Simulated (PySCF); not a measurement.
# Mayer bond orders and bond lengths

Compound: C₅H₁₁FSi₂.
Numbering: `[CH3:1][SiH2:2][C:3]1=[CH:4][CH2:5][SiH2:6][C@@H:7]1[F:8]` (hydrogens: H9, H10, H11 on C1; H12, H13 on Si2; H14 on C4; H15, H16 on C5; H17, H18 on Si6; H19 on C7)

Cartesian coordinates in Å at the GFN2-xTB level; atoms count from 1:
```
atom  x, y, z in Å
C1    -2.7786   -1.0433   -0.4167
Si2   -1.9142    0.6407   -0.5408
C3    -0.0487    0.4340   -0.3378
C4     0.8385    0.4917   -1.3250
C5     2.3011    0.2822   -1.0576
Si6    2.3807   -0.2124    0.7812
C7     0.5121    0.1761    1.0375
F8    -0.1635   -0.8791    1.6530
H9    -2.4966   -1.6918   -1.2418
H10   -3.8585   -0.9297   -0.4395
H11   -2.5153   -1.5505    0.5067
H12   -2.1599    1.2499   -1.8559
H13   -2.3905    1.5453    0.5159
H14    0.5358    0.6980   -2.3422
H15    2.7015   -0.4689   -1.7407
H16    2.8475    1.2034   -1.2705
H17    2.6422   -1.6323    1.0042
H18    3.2402    0.6555    1.5887
H19    0.3165    1.0402    1.6848
```

Bond orders from the PBE0/pcSseg-1 density (PySCF). One conformer (not necessarily the lowest) at the GFN2-xTB geometry, without solvent, vibrations or thermal averaging.

Task: Where do the orders between heavy atoms depart from those drawn in the SMILES?

Result: The largest departure is 0.180, at C7–F8 (drawn single, 0.820). Drawn single, order below 0.88: Si2–C3 (0.829), Si6–C7 (0.851) and C7–F8 (0.820).

Task: Set the Mayer orders of the bonds beside their lengths.

Result: 
```csv
bond,drawn as,length (Å),Mayer order
C1–Si2,single,1.897,0.971
Si2–C3,single,1.888,0.829
C3–C4,double,1.329,1.862
C4–C5,single,1.502,1.040
C5–Si6,single,1.906,0.907
Si6–C7,single,1.926,0.851
C7–F8,single,1.396,0.820
C7–C3,single,1.507,1.019
C1–H9,single,1.087,0.957
C1–H10,single,1.086,0.959
C1–H11,single,1.086,0.953
Si2–H12,single,1.470,0.946
Si2–H13,single,1.470,0.943
C4–H14,single,1.081,0.966
C5–H15,single,1.091,0.935
C5–H16,single,1.092,0.926
Si6–H17,single,1.461,0.962
Si6–H18,single,1.464,0.946
C7–H19,single,1.097,0.923
```

By pair of heavy elements: C–Si: lowest Si2–C3 (0.829, 1.888 Å), highest C1–Si2 (0.971, 1.897 Å); in 3 of the 6 pairs the longer bond (by over 0.003 Å) has the higher order (by 0.02 or more). C–C: lowest C7–C3 (1.019, 1.507 Å), highest C3–C4 (1.862, 1.329 Å).

Task: Sum the orders of all bonds at each heavy atom with more than one neighbour and set the sums beside the valence in the SMILES.

Result: C1 3.840 (drawn 4), Si2 3.689 (drawn 4), C3 3.710 (drawn 4), C4 3.868 (drawn 4), C5 3.808 (drawn 4), Si6 3.666 (drawn 4), C7 3.613 (drawn 4). Orders between atoms that aren't bonded are not in these sums.

The Mayer order sums products of elements of PS (density times overlap matrix) between the two atoms' basis functions, so it depends on the basis set.

Cost: the PBE0/pcSseg-1 NMR shielding run behind this (19 atoms in its input) took 78 s (wall time) on one thread of Arm Neoverse N1, with a peak memory of 0.86 GiB. The host was shared, so the time is rough.
